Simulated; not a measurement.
Q: Species: Mc. Configuration: [Rn] 5f14 6d10 7s2 7p3 (a chosen configuration; the ground configuration is not known). All-electron calculation, scalar-relativistic Kohn-Sham, PBEsol, spin-unpolarised, spherical densities, finite nucleus; Fermi nuclear charge, rms radius 6.1 fm (estimated from 0.836 A^(1/3) + 0.57 fm). Program: a radial shooting solver on a logarithmic mesh with Libxc functionals. Some entries of the table are withheld. Estimate them.

| orbital | occ. | eigenvalue (eV) | <r^2> (bohr^2) |
|---|---|---|---|
| 1s | 2 | -206788.5 | 0.0001276 |
| 2s | 2 | -42680.82 | 0.001847 |
| 2p | 6 | -31415.56 | 0.001989 |
| 3s | 2 | -11519.94 | (1) |
| 3p | 6 | -8526.835 | 0.01491 |
| 3d | 10 | -6811.478 | 0.01282 |
| 4s | 2 | -3340.021 | 0.05400 |
| 4p | 6 | -2372.883 | 0.06979 |
| 4d | 10 | -1721.313 | 0.07541 |
| 4f | 14 | -1130.172 | 0.06766 |
| 5s | 2 | -894.0705 | 0.2060 |
| 5p | 6 | -569.5490 | 0.2809 |
| 5d | 10 | -329.6154 | 0.3578 |
| 6s | 2 | (2) | 0.8257 |
| 5f | 14 | -111.9149 | 0.4974 |
| 6p | 6 | -85.9292 | 1.295 |
| 6d | 10 | (3) | 2.470 |
| 7s | 2 | -18.5069 | 4.740 |
| 7p | 3 | -4.2612 | (4) |

A: 
(1) 3s <r^2> (bohr^2): 0.01210
(2) 6s eigenvalue (eV): -176.5701
(3) 6d eigenvalue (eV): -21.7486
(4) 7p <r^2> (bohr^2): 12.31

Timing: the run behind this took 0.18 s (wall time) on one thread (processor not recorded).
